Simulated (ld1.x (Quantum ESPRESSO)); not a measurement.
## PBE PAW dataset for phosphorus, scalar-relativistic all-electron reference.

Input for ld1.x (Quantum ESPRESSO) 7.5:

```
&input
   title='P', zed=15., rel=1, dft='PBE', iswitch=3,
   config='[Ne] 3s2 3p3',
   nld=2, rlderiv=2.05, eminld=-3.0, emaxld=5.0, deld=0.02
 /
 &inputp
   pseudotype=3, lpaw=.true., tm=.true., lloc=-1, rcloc=1.35,
   nlcc=.false.,
   which_augfun='BESSEL', rmatch_augfun=0.95,
   file_pseudopw='P.UPF', file_wfcaegen='ae.wfc', file_wfcncgen='nc.wfc', file_beta='beta', file_chi='chi', file_wfcusgen='us.wfc'
 /
4
3S  1  0   2.00   0.00  0.95  1.30  0.0
3S  1  0   0.00  -0.55  0.95  1.30  0.0
3P  2  1   3.00   0.00  1.80  1.90  0.0
3P  2  1   0.00   2.10  1.80  1.90  0.0
 &test
   configts(1)='3s2 3p3'
 /
```

Command:

```bash
ld1.x < P.in > P.out
```

Output (shortened: banner, matrices, multipoles, cross overlaps and the repeated all-electron block are left out):

```
[... start of the log left out ...]

     s(1S/1S) =  1.000000  <r> =   0.1036  <r2> =    0.0144  r(max) =   0.0675
     s(2S/2S) =  1.000000  <r> =   0.5197  <r2> =    0.3221  r(max) =   0.4187
     s(2P/2P) =  1.000000  <r> =   0.4853  <r2> =    0.2957  r(max) =   0.3559
     s(3S/3S) =  1.000000  <r> =   1.8959  <r2> =    4.1855  r(max) =   1.5753
     s(3P/3P) =  1.000000  <r> =   2.3728  <r2> =    6.7870  r(max) =   1.8302

     ------------------------ End of All-electron run ------------------------

     --------------------- Generating PAW atomic setup --------------------

      Generating local potential from pseudized AE potential:
      Matching radius rcloc =   1.3500

      Local pseudo, rcloc= 1.339 Estimated cut-off energy=    13.30 Ry

      Computing core charge for PAW:

       r > 0.99 : true rho core
       r < 0.99 : rho core = a sin(br)/r    a=   4.04  b=   2.73

      Integrated core pseudo-charge :   1.87
      Wfc-us  3S rcutus= 1.306  Estimated cut-off energy=    24.31 Ry
      Wfc-us  3S rcutus= 1.306  Estimated cut-off energy=    24.87 Ry
      Wfc-us  3P rcutus= 1.900  Estimated cut-off energy=    20.84 Ry
      Wfc-us  3P rcutus= 1.900  Estimated cut-off energy=    29.21 Ry

     Required augmentation: BESSEL   radius:    0.950000
     Suggested rho cutoff for augmentation:  59.69 Ry

 %%%%%%%%%%%%%%%%%%%%%%%%%%%%%%%%%%%%%%%%%%%%%%%%%%%%%%%%%%%%%%%%%%%%%%%%%%%%%%
     Error in routine new_paw_hamiltonian (1):
     negative rho
 %%%%%%%%%%%%%%%%%%%%%%%%%%%%%%%%%%%%%%%%%%%%%%%%%%%%%%%%%%%%%%%%%%%%%%%%%%%%%%

     stopping ...
```

The run stopped because the spherical valence density built from the smooth waves and the augmentation charge turned negative at some radius.

The run took about 0.13 s on one core of a shared server CPU.
